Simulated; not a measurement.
The same redistribution along the group B, Al, Ga, In.

Calculated with an electronic-structure code (gas phase, PBE0-D4/def2-TZVP geometries, no zero-point term in ΔE). CCSD(T)/CBS adds triple-zeta CCSD(T) − MP2 to the extrapolated MP2 energy (def2 sets, frozen cores). DFT in def2-TZVPP. def2 core potentials past Kr. For Ga, In, Se, Zr outer-core shells are correlated without core-valence functions, which leaves a few kJ/mol of doubt a bond. Scalar relativity is left out up to krypton. One conformer a species, not always the lowest. Close contacts that the SMILES don't draw, and that count in the energies: H···Zr 2.72 Å in `C[Se][Zr]([F])([F])[Cl]`.

```csv
reaction,LDA (SPW92) (kcal/mol)
`C[Se]B(F)F` + `[F][Zr]([F])([Cl])[SeH]` → `C[Se][Zr]([F])([F])[Cl]` + `FB(F)[SeH]`,0.8
`C[Se][Al]([F])[F]` + `[F][Zr]([F])([Cl])[SeH]` → `C[Se][Zr]([F])([F])[Cl]` + `[F][Al]([F])[SeH]`,-1.3
`C[Se][Ga]([F])[F]` + `[F][Zr]([F])([Cl])[SeH]` → `C[Se][Zr]([F])([F])[Cl]` + `[F][Ga]([F])[SeH]`,-0.3
`C[Se][In]([F])[F]` + `[F][Zr]([F])([Cl])[SeH]` → `C[Se][Zr]([F])([F])[Cl]` + `[F][In]([F])[SeH]`,-0.5
```

**Question.** Give the CCSD(T)/CBS values in the same order. (Estimate.)

**Answer.** The calculation gave: 1.0, -1.3, 0.1, -0.2 kcal/mol.

Largest T1 diagnostic: 0.016, for `[F][Zr]([F])([Cl])[SeH]`.

Wall-clock times of runs on species here: PBE0-D4/def2-TZVP vibrational analysis (10 runs), 52 s to 3 min each. They ran on 2 to 4 threads of various AMD EPYC and Arm Neoverse processors (where recorded), plus one NVIDIA H100 GPU for one of the runs. Some shared hosts and GPUs; development build.
